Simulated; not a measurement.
Reactions of CH8AlNSi, SMILES `NC[SiH2][AlH2]`.

Isolated molecules relaxed with PBE0-D4/def2-TZVP; ΔE leaves out vibrations. CBS: MP2 limit from def2 TZ/QZ plus the TZ coupled-cluster correction, frozen cores. This one scheme is used for every species. One conformer a species, not always the lowest. Close contacts that the SMILES don't draw, and that count in the energies: Cl···B 2.18 Å in `[AlH2][BH]CCl`.

**Question.** Order these by ΔE at CCSD(T)/CBS, lowest first. (An estimate is asked.)
A. `NC[SiH2][AlH2]` + `PS` → `NCSP` + `[AlH2][SiH3]`
B. `NC[SiH2][AlH2]` + `CB[SiH3]` → `CB[SiH2][AlH2]` + `NC[SiH3]`
C. `NC[SiH2][AlH2]` + H–F → `F[SiH2][AlH2]` + CH₃NH₂
D. `NC[SiH2][AlH2]` + `N[Si]1(Cl)CO1` → `[AlH2][NH][Si]1(Cl)CO1` + `NC[SiH3]`
E. `NC[SiH2][AlH2]` + `BCCl` → `[AlH2][BH]CCl` + `NC[SiH3]`
F. `NC[SiH2][AlH2]` + NH₃ → `NC[SiH2]N` + `[AlH3]`
G. `NC[SiH2][AlH2]` + `O[SiH2]S` → `[AlH2][O][SiH2]S` + `NC[SiH3]`

**Answer.** G (-1.72 eV), C (-1.35 eV), D (-1.14 eV), F (-0.49 eV), B (-0.20 eV), A (+0.08 eV), E (+0.21 eV).

Largest T1 diagnostic: 0.014, for `CB[SiH2][AlH2]`.

Wall times of runs on species here (2 to 12 atoms): PBE0-D4/def2-TZVP relaxation (19 runs), 0.76 s to 3.3 min each on 2 to 4 threads; PBE0-D4/def2-TZVP vibrational analysis (15 runs), 1.2 s to 4.4 min each on 2 threads. They ran on various AMD EPYC and Arm Neoverse processors (where recorded). Some hosts were shared, and the program was a development build.
